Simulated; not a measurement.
Results of a calculation; reference values are marked as such.
Problem. All-electron atom: At5+ in [Hg]. Code: a radial shooting solver on a logarithmic mesh with Libxc functionals. Model: non-relativistic Kohn-Sham, PBE, spin-polarised, spherical densities, point nucleus; relativity is left out, which matters for an element this heavy. Some entries of the table are withheld. Estimate them.

| orbital | occ. | eigenvalue (eV) | r(max) (bohr) | <1/r> (bohr^-1) |
|---|---|---|---|---|
| 1s | 2 | (1) | (2) | (3) |
| 2s | 2 | -14533.03 | 0.06409 | 19.95 |
| 2p | 6 | (4) | 0.04965 | (5) |
| 3s | 2 | -3566.934 | 0.1742 | 7.790 |
| 3p | 6 | -3319.834 | 0.1635 | 7.749 |
| 3d | 10 | -2858.510 | 0.1280 | (6) |
| 4s | 2 | -866.3639 | 0.3844 | 3.462 |
| 4p | 6 | -756.1270 | 0.3822 | 3.379 |
| 4d | 10 | -551.9242 | 0.3718 | 3.213 |
| 4f | 14 | -272.9981 | 0.3234 | 2.929 |
| 5s | 2 | -201.8136 | 0.8203 | 1.523 |
| 5p | 6 | -162.8412 | 0.8560 | 1.425 |
| 5d | 10 | -97.4570 | 0.9570 | 1.197 |
| 6s | 2 | -61.8518 | 1.819 | 0.6550 |

Solution. 
(1) 1s eigenvalue (eV): -85210.53
(2) 1s r(max) (bohr): 0.01182
(3) 1s <1/r> (bohr^-1): 84.45
(4) 2p eigenvalue (eV): -14018.13
(5) 2p <1/r> (bohr^-1): 19.99
(6) 3d <1/r> (bohr^-1): 7.690

Timing: the run behind this took 3.3 s of wall time on one thread (processor not recorded).
